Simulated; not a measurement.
The numbers below are computed, except where a source is named.
Species: Ra XXXI. Configuration: [Kr] 4d10 4f12. Level of theory: Dirac Kohn-Sham, PBEsol, spin-unpolarised, spherical densities, finite nucleus; open shells are shared between the two j in proportion to 2j + 1; Fermi nuclear charge, rms radius 5.7211 fm (a radial shooting solver on a logarithmic mesh with Libxc functionals).

Normalised radial functions P(r) = r R(r) (large component), r in bohr:

```
   r/bohr * 4d3/2, o 4f5/2, + 4f7/2 (the largest magnitude, 1.85, reaches the edge; | marks zero, & curves that meet)
 0.001046                             &
 0.001179                             &
  0.00134                             &
 0.001511                             &
 0.001703                             &
 0.001921                             &
 0.002165                             &
 0.002461                             &
 0.002775                             &
 0.003129                             &
 0.003528                             &
 0.004009                             &
 0.004521                             &
 0.005097                             &
 0.005747                             &
 0.006479                             &
 0.007364                             &
 0.008303                             &
 0.009362                             &
  0.01056                             &
    0.012                             &*
  0.01353                             &*
  0.01525                             &*
   0.0172                             &*
  0.01939                             & *
  0.02204                             & *
  0.02484                             &  *
  0.02801                             &   *
  0.03158                             &    *
   0.0359                             &     *
  0.04047                             |&     *
  0.04563                             |&       *
  0.05145                             |&         *
  0.05801                             | &         *
  0.06593                             | &           *
  0.07434                             |  &           *
  0.08382                             |   &           *
   0.0945                             |     &         *
   0.1074                             |       &      *
   0.1211                             |         &  *
   0.1365                             |         * &
    0.154                             |    *         &
   0.1736                            *|                 &
   0.1973                     *       |                   +o
   0.2224              *              |                      &
   0.2508         *                   |                       +o
   0.2828    *                        |                        +o
   0.3214  *                          |                        &
   0.3624  *                          |                       &
   0.4086    *                        |                     &
   0.4606        *                    |                  &
   0.5194            *                |              o+
   0.5903                 *           |           &
   0.6656                     *       |       o+
   0.7504                        *    |    o+
   0.8461                           * |  &
   0.9616                            *| &
    1.084                             *&
    1.222                             &
```

4d3/2: eigenvalue -1453.9 eV, 1 radial node at r = 0.170 bohr, <r> = 0.365 bohr, 90 % of the charge inside 0.538 bohr. 4f5/2: eigenvalue -1119.3 eV, 0 radial nodes, <r> = 0.358 bohr, 90 % of the charge inside 0.547 bohr. 4f7/2: eigenvalue -1109.8 eV, 0 radial nodes, <r> = 0.362 bohr, 90 % of the charge inside 0.553 bohr.

The calculation behind this needed 3.4 s (wall time) on one thread (processor not recorded).
